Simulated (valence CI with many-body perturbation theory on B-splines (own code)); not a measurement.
# Ds XLVI: electric-dipole lines

Level of theory: valence CI with perturbative core correlation (CI+MBPT): five valence electrons over a frozen Dirac-Fock core [Kr] 4d10 4f14, a basis of 9 s, 9 p, 8 d, 6 f, 3 g, 1 h functions for each j, with the one-electron correlation potential Σ1, the two-electron term Σ2, the three-electron term Σ3, Breit, model QED; selected CI, second order for the rest (own B-spline code, finite nucleus).

The last digits are not significant, and no measured levels were compared; by estimate large intervals hold to a few tenths of a per cent, small ones and those within an open d or f shell to about a per cent. The list stops below the first excitations out of the core. The start configuration was taken from a lighter ion of the sequence.

Lines 1 to 17 of 17 in falling wavelength, among levels below 355.36 eV, chosen from the strongest by gf and those to the six lowest levels. Wavelengths and rates use the calculated energies. Electric multipoles are in the length gauge, E1 and E2 with the static RPA response of the core. Weak lines are less certain than strong ones. Lines between different terms over intervals too small for the method are left out, as are lines whose strength nearly cancels. The highest levels of a list are the least certain.

Levels are named by their leading jj configuration (3d3/2^4 stands for four electrons in 3d with j = 3/2), which in mixed levels can hold well under half, so a name can repeat and another be missing.

```csv
λ vac (Å),Upper,Lower,A (s⁻¹),log gf,Branch %
557.6,(5s^2 5p1/2 5p3/2^2) J=3/2,(5s^2 5p1/2^2 5d5/2) J=5/2,8.38e+04,-4.81,0.1
467.9,(5s^2 5p1/2 5p3/2^2) J=5/2,(5s^2 5p1/2^2 5d5/2) J=5/2,3.60e+05,-4.15,0.6
181.4,(5s^2 5p1/2 5p3/2^2) J=3/2,(5s^2 5p1/2^2 5d3/2) J=3/2,4.64e+04,-6.04,0.0
170.8,(5s^2 5p1/2 5p3/2^2) J=5/2,(5s^2 5p1/2^2 5d3/2) J=3/2,4.92e+06,-3.89,7.9
157.8,(5s^2 5p1/2 5p3/2^2) J=1/2,(5s^2 5p1/2^2 5d3/2) J=3/2,3.01e+06,-4.65,3.3
119.2,(5s 5p1/2^2 5p3/2^2) J=5/2,(5s^2 5p1/2 5p3/2^2) J=5/2,1.74e+10,-0.65,2.5
114.5,(5s 5p1/2^2 5p3/2^2) J=5/2,(5s^2 5p1/2 5p3/2^2) J=3/2,2.34e+10,-0.56,3.3
111.9,(5s 5p1/2^2 5p3/2^2) J=1/2,(5s^2 5p1/2 5p3/2^2) J=1/2,5.30e+10,-0.70,3.1
111.0,(5s 5p1/2^2 5p3/2^2) J=3/2,(5s^2 5p1/2 5p3/2^2) J=1/2,5.85e+07,-3.36,0.0
105.4,(5s 5p1/2^2 5p3/2^2) J=3/2,(5s^2 5p1/2 5p3/2^2) J=5/2,6.20e+10,-0.38,1.8
102.4,(5s 5p1/2^2 5p3/2^2) J=1/2,(5s^2 5p1/2 5p3/2^2) J=3/2,2.72e+08,-3.07,0.0
101.7,(5s 5p1/2^2 5p3/2^2) J=3/2,(5s^2 5p1/2 5p3/2^2) J=3/2,1.86e+10,-0.94,0.5
76.03,(5s^2 5p1/2^2 5d3/2) J=3/2,(5s^2 5p1/2^2 5p3/2) J=3/2,5.40e+10,-0.73,100.0
59.27,(5s^2 5p1/2^2 5d5/2) J=5/2,(5s^2 5p1/2^2 5p3/2) J=3/2,7.43e+11,0.37,100.0
36.50,(5s 5p1/2^2 5p3/2^2) J=5/2,(5s^2 5p1/2^2 5p3/2) J=3/2,6.68e+11,-0.10,94.2
35.18,(5s 5p1/2^2 5p3/2^2) J=1/2,(5s^2 5p1/2^2 5p3/2) J=3/2,1.64e+12,-0.22,96.9
35.09,(5s 5p1/2^2 5p3/2^2) J=3/2,(5s^2 5p1/2^2 5p3/2) J=3/2,3.38e+12,0.40,97.7
```

Q: How does gf follow from A for the line at 35.18 Å?

A: gf = 1.4992 × (2J+1)_upper × A / σ², with σ = 2842686 cm⁻¹ and 2J+1 = 2: gf = 0.607.

Time and hardware: the run behind this took 2.2 min of wall time on one thread of Arm Neoverse V1. The host was shared with other jobs, which can slow a run.
